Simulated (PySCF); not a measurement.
# Two-component Hartree-Fock for Fr⁷⁷⁺ (francium, charge +77)

Start: [Ne]. Calculated with PySCF 2.14 in an even-tempered Gaussian basis (16 s from 17 bohr⁻², ratio 2.6; 14 p from 22 bohr⁻², ratio 2.6; 6 d from 22 bohr⁻², ratio 2.8; 3 f from 460 bohr⁻², ratio 2.8): generalised Hartree-Fock with the X2C-1e Hamiltonian and a Gaussian nucleus; spin-orbit coupling (SO) screened by Boettger's factors.

```
spinor shell  electrons  ε, screened SO (eV)  weight of nominal j (screened SO)  rms radius, screened SO (bohr)
       1s1/2          2            -109414.0                              1.000                          0.0166
       2s1/2          2             -25988.5                              1.000                          0.0661
       2p1/2          2             -25368.4                              1.000                          0.0555
       2p3/2          4             -22362.2                              1.000                          0.0639
```

```json
{"quantity": "E (hartree)", "screened SO": "-15946.21516"}
{"quantity": "M_J", "screened SO": "0"}
{"quantity": "⟨J²⟩", "screened SO": "0.000"}
{"quantity": "⟨L²⟩", "screened SO": "0.073"}
{"quantity": "⟨S²⟩", "screened SO": "0.073"}
```

Breit and QED terms are absent; they matter most for the inner s and p1/2 levels.

Densities and radii are taken from the X2C orbitals without a picture-change correction, which distorts them close to the nucleus.
